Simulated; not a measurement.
C4H7ClSi can be A, `C#C[Si](C)(C)Cl`, or B, `C=C1[SiH2]CC1Cl`.

Gas-phase electronic energies from the program, PBE0-D4/def2-TZVP geometries. CBS: MP2 limit from def2 TZ/QZ plus the TZ coupled-cluster correction, frozen cores. Functionals use def2-TZVPP. B3LYP here is the variant with VWN-RPA as its local correlation; programs differ in this.

(1) Which is lower in electronic energy at CCSD(T)/CBS, and by how much? (Best estimate.)

(2) Give E(B) − E(A) in kJ/mol with CCSD/def2-TZVPP, PBE-D4, ωB97M-V, MP2/def2-TZVPP, B3LYP-D4, B2PLYP, B3LYP. (Best estimate.)

Largest T1 diagnostic: 0.011.

Results:

(1) The program gave: A, by 205.4 kJ/mol.

(2) Computed: CCSD/def2-TZVPP 206.4, PBE-D4 172.0, ωB97M-V 200.0, MP2/def2-TZVPP 212.9, B3LYP-D4 199.0, B2PLYP 210.4, B3LYP 203.9. None reverses the order clearly.

From PBE to PBE0 (25 % exact exchange), in def2-TZVPP and without D4, E(B) − E(A) moves by +3.2 kJ/mol. In def2-TZVPP, CCSD(T) changes the Hartree–Fock value by −24.8 kJ/mol (the triples alone add −4.0 kJ/mol) and MP2 changes it by −14.3 kJ/mol.

Wall-clock times of runs on species here (13 atoms): PBE0-D4/def2-TZVPP single point (2 runs), 2.3 to 3.6 s each; PBE0-D4/def2-TZVP relaxation (2 runs), 12 to 19 s each. They ran on one NVIDIA H100 GPU, with 2 threads of AMD EPYC 7R13. The hosts and some GPUs were shared, and the program was a development build.
